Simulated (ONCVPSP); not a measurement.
# Logarithmic derivatives: Re (Z = 75), ONCV

rhenium, optimised norm-conserving Vanderbilt (ONCV), made with ONCVPSP 4.0.1 (PBE, scalar-relativistic). Core [Kr] 4d10 4f14, reference 5s2 5p6 5d5 (charge +2). Waves: 5s: rc 1.16 bohr, ncon 4, nbas 7, qcut 6.2 1/bohr, 3 projectors, debl 1.5 Ha; 5p: rc 1.36 bohr, ncon 4, nbas 8, qcut 6.5 1/bohr, 2 projectors, debl 3.9 Ha; 5d: rc 2.16 bohr, ncon 5, nbas 10, qcut 7 1/bohr, 2 projectors, debl 2.2 Ha. Local part: polynomial inside 1.10 bohr (lpopt 3, dvloc0 3 Ha). Core correction: polynomial model core, fcfact 0.15.

In the s channel the program set the typed energies aside and used -3.744, 0.250, 1.750 Ha.

The phase is arctan(r·R′/R) of the radial function R(r), unwrapped; energies in Ha, scanned from -5 to 5 Ha. A pole is an energy at which the radial function vanishes at the test radius. The pseudo phase is shifted by a multiple of π to meet the all-electron one at the reference energy, and phase errors are pseudo minus all-electron; the curves can meet again beyond the range given. Levels narrower than the energy grid can be missing from the lists of poles.

```
channel  radius (bohr)  reference energy (Ha)  poles, all-electron  poles, pseudo  unbroken range about the reference energy with phases within 0.05 rad  phase error 1 Ha above the reference energy (rad)
      s           1.18                  -3.74                 0.09           0.09                                                        the whole range                                             -0.000
      p           1.38                  -2.34                 0.14           0.14                                                        the whole range                                             -0.000
      d           2.20                  -0.79          -0.22, 4.73    -0.22, 4.71                                                        the whole range                                             -0.000
```

Phases in the s channel:

```tsv
E (Ha)	all-electron	pseudo
-4.96	-0.658	-0.658
-4.72	-0.803	-0.803
-4.48	-0.922	-0.922
-4.24	-1.020	-1.020
-4.00	-1.101	-1.101
-3.76	-1.167	-1.167
-3.52	-1.223	-1.223
-3.28	-1.270	-1.270
-3.04	-1.310	-1.310
-2.80	-1.345	-1.345
-2.56	-1.375	-1.375
-2.32	-1.403	-1.403
-2.08	-1.427	-1.427
-1.84	-1.448	-1.448
-1.60	-1.468	-1.468
-1.36	-1.486	-1.486
-1.12	-1.502	-1.502
-0.88	-1.518	-1.518
-0.64	-1.532	-1.532
-0.40	-1.546	-1.546
-0.16	-1.558	-1.558
0.08	-1.570	-1.570
0.32	-1.582	-1.582
0.56	-1.593	-1.593
0.80	-1.604	-1.604
1.04	-1.615	-1.615
1.28	-1.625	-1.625
1.52	-1.636	-1.636
1.76	-1.646	-1.646
2.00	-1.656	-1.656
2.24	-1.666	-1.666
2.48	-1.677	-1.677
2.72	-1.687	-1.687
2.96	-1.698	-1.698
3.20	-1.709	-1.709
3.44	-1.721	-1.721
3.68	-1.733	-1.733
3.92	-1.745	-1.745
4.16	-1.758	-1.758
4.40	-1.772	-1.772
4.64	-1.788	-1.788
4.88	-1.804	-1.804
```

Run time: the ONCVPSP run behind this took 6.2 s (wall time) on one thread (processor not recorded).
